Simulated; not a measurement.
Single points on Ni(dadMe)Me2 (C₆H₁₄N₂Ni).

```yaml
crystal:
  periodic: [false, false, false]
  atoms:
    - {symbol: Ni, position_ang: [-0.417306, -0.420371, -0.028224]}
    - {symbol: N, position_ang: [1.523578, -0.277177, -0.036623]}
    - {symbol: C, position_ang: [2.477947, -1.362180, 0.057316]}
    - {symbol: C, position_ang: [1.967493, 0.958494, 0.054412]}
    - {symbol: C, position_ang: [0.951963, 1.974188, 0.003292]}
    - {symbol: N, position_ang: [-0.284206, 1.526387, 0.003041]}
    - {symbol: C, position_ang: [-1.370202, 2.474818, -0.126422]}
    - {symbol: H, position_ang: [2.214650, -2.014661, 0.914653]}
    - {symbol: H, position_ang: [3.522575, -1.003552, 0.180525]}
    - {symbol: H, position_ang: [2.415318, -1.999769, -0.847996]}
    - {symbol: H, position_ang: [3.041083, 1.199291, 0.172761]}
    - {symbol: H, position_ang: [1.195064, 3.052505, -0.045698]}
    - {symbol: H, position_ang: [-1.019204, 3.529175, -0.118674]}
    - {symbol: H, position_ang: [-1.913956, 2.284190, -1.075217]}
    - {symbol: H, position_ang: [-2.106728, 2.325001, 0.688169]}
    - {symbol: C, position_ang: [-2.295324, -0.472777, 0.369804]}
    - {symbol: H, position_ang: [-2.470711, 0.229270, 1.215479]}
    - {symbol: H, position_ang: [-2.716071, -1.460122, 0.642876]}
    - {symbol: H, position_ang: [-2.855009, -0.101736, -0.518768]}
    - {symbol: C, position_ang: [-0.477095, -2.315715, -0.333573]}
    - {symbol: H, position_ang: [0.301245, -2.566454, -1.087993]}
    - {symbol: H, position_ang: [-1.448374, -2.707219, -0.695580]}
    - {symbol: H, position_ang: [-0.236722, -2.851567, 0.612459]}
basis:
  gaussian: {orbitals: def2-TZVP, initial_orbitals: start.molden}
hamiltonian: {xc: r2scan, dispersion: d4}
scf: {omitted_lower_state_checks: [starts]}
output: {orbitals: {seedname: orbitals}}
```

The file start.molden holds the orbitals of an earlier run on this structure, at another level or in another basis.

```sh
$ dft run in.yaml --threads 4 --pin off --events-out ev --progress --plain --max-ram 9574MiB
```

Output, abridged:

```
Functional definition: r2SCAN
2453 factors; their error is unknown
mean field evaluation 1: about -50471.7722 eV, gradient 8.0e0 eV
mean field evaluation 2: about -50471.9398 eV, gradient 5.9e-1 eV
mean field evaluation 4: about -50471.8761 eV, gradient 7.3e-1 eV
mean field evaluation 8: about -50471.8768 eV, gradient 1.8e-5 eV
mean field -50471.87682669 eV, -1854.8072623139 hartree, gradient 1.8e-5 eV, S^2 0.000000; 0 other end points of the search recorded, 0 dependent functions left out
reference -50471.87684375 eV, -1854.8072629409 hartree; 46, 46 occupied and 331, 331 virtual orbitals, 2453 factors
Total energy: -50472.05463698 eV, -1854.8137967216 hartree
Checks for a lower state left out: starts
```

It took 10 s on 4 threads of Intel Xeon 6975P-C on a shared host, peak host memory 0.89 GiB.

First input, but with `gaussian: {orbitals: def2-SVP, initial_orbitals: start.molden}`, `correlation: {method: mp2}` and without the key `hamiltonian` (abridged; 8.5 s):

```
Functional definition: HF
mean field -50353.88975844 eV, -1850.4713175303 hartree, gradient 3.7e-6 eV, S^2 0.000000; unrestricted orbitals would lower it
mean field evaluation 16: about -50354.5156 eV, gradient 3.4e-1 eV
13 core orbitals not correlated: weight in the atoms' cores, before any rotation towards them, 1.000 or more for the frozen orbitals, at most 0.000 for the correlated occupied ones
second order -44.92548260 eV of doubles, -0.00000000 eV of singles
Total energy: -50398.81524104 eV, -1852.1222985643 hartree
Checks for a lower state left out: starts
```

First input, but with `hamiltonian: {xc: {name: wB97M-V}}`, `output: {forces: true, orbitals: {seedname: orbitals}}` (abridged; 35 s):

```
Functional definition: wB97M-V
mean field -50469.61451870 eV, -1854.7241240289 hartree, gradient 2.5e-5 eV, S^2 0.000000
Total energy: -50469.61458646 eV, -1854.7241265190 hartree
Atom 0 force    -0.434759    -0.442468     0.068980 eV/Å
Atom 1 force     0.926907     1.819094     0.066753 eV/Å
Atom 2 force     0.478507    -0.552211     0.034755 eV/Å
Atom 3 force     0.097186    -1.952339    -0.051268 eV/Å
Atom 4 force    -1.944423     0.123247    -0.039630 eV/Å
Atom 5 force     1.795762     0.870113     0.028143 eV/Å
Atom 6 force    -0.532477     0.481499    -0.066845 eV/Å
Atom 7 force     0.074117     0.419557    -0.465800 eV/Å
Atom 8 force    -0.574228    -0.138251    -0.065912 eV/Å
Atom 9 force    -0.003817     0.431133     0.495954 eV/Å
Atom 10 force    -0.634122    -0.168890    -0.074289 eV/Å
Atom 11 force    -0.166001    -0.625205     0.026287 eV/Å
Atom 12 force    -0.139272    -0.572845     0.002126 eV/Å
Atom 13 force     0.363003     0.040507     0.518967 eV/Å
Atom 14 force     0.487765     0.037428    -0.437902 eV/Å
Atom 15 force    -0.303476     0.003323     0.002322 eV/Å
Atom 16 force    -0.004825    -0.334456    -0.389118 eV/Å
Atom 17 force     0.238835     0.554367    -0.136169 eV/Å
Atom 18 force     0.202536    -0.147634     0.440939 eV/Å
Atom 19 force    -0.005648    -0.313895    -0.037741 eV/Å
Atom 20 force    -0.371649     0.022272     0.354604 eV/Å
Atom 21 force     0.541982     0.220350     0.181324 eV/Å
Atom 22 force    -0.091905     0.225304    -0.456479 eV/Å
Dipole moment:     0.976960     0.986430    -0.001865 e Å
Checks for a lower state left out: starts
```

The first input with `hamiltonian: {xc: {name: revPBE}, dispersion: d4}` (abridged; 7 s):

```
Functional definition: revPBE
mean field -50472.51005881 eV, -1854.8305331652 hartree, gradient 2.7e-5 eV, S^2 0.000000
Total energy: -50474.48242218 eV, -1854.9030161820 hartree
Checks for a lower state left out: starts
```

First input, but with `gaussian: {orbitals: def2-SVP, initial_orbitals: start.molden}`, `hamiltonian: {xc: pbe0, dispersion: d4}` (abridged; 6 s):

```
Functional definition: PBE0
mean field -50442.90743494 eV, -1853.7426568035 hartree, gradient 1.4e-5 eV, S^2 0.000000
Total energy: -50443.46076536 eV, -1853.7629913213 hartree
Checks for a lower state left out: starts
```

The first input with `hamiltonian: {xc: pbe0, dispersion: d4}` (abridged; 11 s):

```
Functional definition: PBE0
mean field -50458.79208809 eV, -1854.3264070396 hartree, gradient 1.5e-5 eV, S^2 0.000000
Total energy: -50459.34541832 eV, -1854.3467415505 hartree
Checks for a lower state left out: starts
```

First input, but with `hamiltonian: {xc: pbe, dispersion: d4}`, `output: {forces: true, orbitals: {seedname: orbitals}}` (abridged; 7 s):

```
Functional definition: PBE
mean field -50459.27747057 eV, -1854.3442445167 hartree, gradient 1.3e-5 eV, S^2 0.000000
Total energy: -50459.92458566 eV, -1854.3680255577 hartree
Atom 0 force     0.023885     0.021099     0.017855 eV/Å
Atom 1 force     0.178792     0.400630    -0.005331 eV/Å
Atom 2 force     0.225664    -0.275130     0.034956 eV/Å
Atom 3 force     0.048193    -0.214995    -0.025097 eV/Å
Atom 4 force    -0.221200     0.066010     0.016254 eV/Å
Atom 5 force     0.395484     0.162272     0.025084 eV/Å
Atom 6 force    -0.247899     0.228902    -0.056311 eV/Å
Atom 7 force     0.056839     0.189251    -0.213905 eV/Å
Atom 8 force    -0.279065    -0.060388    -0.031491 eV/Å
Atom 9 force     0.010825     0.190924     0.226853 eV/Å
Atom 10 force    -0.324892    -0.081966    -0.037079 eV/Å
Atom 11 force    -0.077805    -0.313716     0.013886 eV/Å
Atom 12 force    -0.062907    -0.275443     0.001902 eV/Å
Atom 13 force     0.160550     0.039518     0.237730 eV/Å
Atom 14 force     0.218297     0.026719    -0.198400 eV/Å
Atom 15 force    -0.434261    -0.079212     0.081694 eV/Å
Atom 16 force     0.078072    -0.175703    -0.212558 eV/Å
Atom 17 force     0.150921     0.258769    -0.081067 eV/Å
Atom 18 force     0.176851    -0.089048     0.195730 eV/Å
Atom 19 force    -0.076906    -0.448760    -0.071470 eV/Å
Atom 20 force    -0.189956     0.096557     0.190062 eV/Å
Atom 21 force     0.248935     0.147570     0.101941 eV/Å
Atom 22 force    -0.058417     0.186139    -0.211236 eV/Å
Dipole moment:     0.674729     0.684676    -0.000610 e Å
Checks for a lower state left out: starts
```

Geometry: PBE-D4/def2-SVP.

Correlated methods freeze 13 core orbitals; core or outer-core shells of Ni are correlated, in sets that lack core-valence functions. The restricted singlet is unstable towards broken spin symmetry in Hartree–Fock (as tested in another run); at r2SCAN-D4/def2-TZVP, ωB97M-V/def2-TZVP, revPBE-D4/def2-TZVP, PBE0-D4/def2-SVP and others this wasn't settled. At MP2/def2-SVP the restricted singlet (for correlated methods, its reference) is unstable: a solution with broken spin symmetry lies lower.
